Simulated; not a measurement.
Values are calculated unless marked as measured or tabulated.
Species: Pa2+. Configuration: [Rn] 5f2 6d1 (the NIST ground configuration).

Level of theory: non-relativistic Kohn-Sham, PBEsol, spin-unpolarised, spherical densities, point nucleus; relativity is left out, which matters for an element this heavy (a radial shooting solver on a logarithmic mesh with Libxc functionals).

Energy parts (eV):
part                       energy
total                  -680432.55
kinetic                 680281.41
electron-nucleus      -1613280.43
Hartree                 264048.89
exchange-correlation    -11482.42

Orbitals (lengths in bohr, moments of r in powers of bohr; r(max) is where P^2 peaks):
orbital  occ.  eigenvalue (eV)   <1/r>   r(max)
1s          2        -98178.63   90.43  0.01104
2s          2        -16992.51   21.43  0.05973
2p          6        -16434.44   21.48  0.04623
3s          2        -4270.501   8.426   0.1616
3p          6        -3998.107   8.391   0.1514
3d         10        -3488.829   8.341   0.1181
4s          2        -1075.666   3.803   0.3531
4p          6        -950.6351   3.726   0.3499
4d         10        -717.6513   3.574   0.3376
4f         14        -395.5325   3.331   0.2874
5s          2        -242.3402   1.754   0.7303
5p          6        -194.5381   1.664   0.7540
5d         10        -111.4555   1.460   0.8148
5f          2         -20.3536  0.9700    1.036
6s          2         -46.7667  0.7507    1.572
6p          6         -33.4652  0.6653    1.725
6d          1         -14.7886  0.4712    2.262

The highest occupied level is 6d at -14.789 eV. Summed over all electrons, <r^2> = 64.41 bohr^2, which gives a Langevin (diamagnetic) susceptibility term of -51 x 10^-6 cm^3/mol. For comparison, the ionisation energy in NIST's Atomic Spectra Database is 18.6 eV (semi-empirical). In exact Kohn-Sham theory the highest level is minus the ionisation energy, but local and semilocal functionals leave it too shallow, through self-interaction and a potential that decays too fast; potentials with the right tail come closer. The electron density at the nucleus is 5.434e+05 e/bohr^3. The density falls to 0.001 e/bohr^3 at r = 4.05 bohr. Virial ratio -V/T = 2.00022.

Beside tabulated values, note that spin-unpolarised runs miss the spin-polarisation part of the exchange energy of open shells.

The calculation behind this took 0.17 s (wall time) on one thread (processor not recorded).
